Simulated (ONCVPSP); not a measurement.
## Wu-Cohen ONCV dataset for Pu (Z = 94), scalar-relativistic all-electron reference.

* Element: Pu
* Generator: ONCVPSP 4.0.1
* Type: optimised norm-conserving Vanderbilt (ONCV)
* Functional: Wu-Cohen
* Relativity: scalar-relativistic
* Frozen core: [Xe] 4f14 5d10
* Valence charge: 16
* Reference configuration: 5f5.5 6s2 6p6 6d0.5 7s2
* Partial waves: 6s+7s: rc 2.65 bohr, ncon 4, nbas 9, qcut 5.7 1/bohr, 2 projectors; 6p: rc 2.20 bohr, ncon 4, nbas 7, qcut 6.5 1/bohr, 2 projectors, debl 3.1 Ha; 6d: rc 3.65 bohr, ncon 5, nbas 10, qcut 4.7 1/bohr, 2 projectors, debl 1.9 Ha; 5f: rc 1.40 bohr, ncon 4, nbas 8, qcut 13.5 1/bohr, 2 projectors, debl 1.5 Ha
* Local potential: polynomial inside 1.30 bohr (lpopt 5, dvloc0 0 Ha)
* Core correction: Teter function fitted to the true core (icmod 2), fcfact 0.45

All-electron outer shells of the reference configuration (Wu-Cohen, scalar-relativistic, ld1.x):

```json
{"shell": "5d", "level (eV)": "-107.99", "outermost node (bohr)": "0.41", "outermost maximum (bohr)": "0.76"}
{"shell": "6s", "level (eV)": "-50.52", "outermost node (bohr)": "0.75", "outermost maximum (bohr)": "1.29"}
{"shell": "6p", "level (eV)": "-23.54", "outermost node (bohr)": "0.85", "outermost maximum (bohr)": "1.56"}
{"shell": "7s", "level (eV)": "-4.17", "outermost node (bohr)": "1.68", "outermost maximum (bohr)": "3.43"}
{"shell": "5f", "level (eV)": "-3.51", "outermost node (bohr)": "0.42", "outermost maximum (bohr)": "0.98"}
{"shell": "6d", "level (eV)": "-1.78", "outermost node (bohr)": "1.03", "outermost maximum (bohr)": "2.38"}
```

Question: Does the generator finish with these settings?

Answer: Yes, a potential is produced and its reference levels are reproduced.

Question: Estimate the cutoffs (Ha) at which the residual kinetic energy of the hardest occupied pseudo-wave falls to 1 and 0.1 mHa per electron.

Answer: 60 Ha and 70 Ha.

Question: Does the potential have ghost states?

Answer: Ghosts flagged at negative energy: s at -99.4 eV; GHOST(+) flagged for p at 67.0 eV, d at 96.2 eV. A true bound ghost makes a file unfit for plane-wave use.

Question: Which valence shell sets the plane-wave cutoff?

Answer: 5f: 60 Ha for 1 mHa per electron, against 14 Ha for 6p.

Question: Tests: 5f6 6s2 6p6 6d0 7s2; 5f6 6s2 6p6 6d0 7s1; 5f6 6s2 6p6 6d0 7s0; 5f6 6s2 6p6 6d0 7s1 7p1. Which has the largest error in its energy relative to the reference configuration, and how large is it?

Answer: 5f6 6s2 6p6 6d0 7s0, with -34 meV (all-electron minus pseudo) on +17.33 eV.

Time and hardware: the ONCVPSP run behind this needed 7.2 s of wall time on one thread (processor not recorded).
